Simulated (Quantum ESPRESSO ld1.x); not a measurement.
Coherent X-ray form factor from a spherical all-electron density. Method: Dirac Kohn-Sham, LDA (Slater exchange, Hedin-Lundqvist correlation), spin-unpolarised, spherical densities, point nucleus; computed with ld1.x of Quantum ESPRESSO 7.5.

sin(theta)/lambda (1/angstrom),f0 (electrons)
0.05,56.942
0.1,56.767
0.15,56.478
0.2,56.077
0.25,55.568
0.3,54.954
0.4,53.436
0.5,51.574
0.6,49.428
0.8,44.546
1,39.321
1.25,33.013
1.5,27.538
2,19.923

The species is in the configuration that NIST lists as its ground one. Which atom or ion scatters so?

Answer. The fermium ion Fm43+, [Kr] 4d10 4f11. Extrapolating in s^2 from the first two rows gives f0(0) = 57.0, near the electron count 57; among species with that count, the fall with angle is slower the higher Z, and the table is that of Z = 100; from so few rows the species is fixed only to a neighbour or two.

The calculation behind this took 1.4 s (wall time) on one thread (processor not recorded).
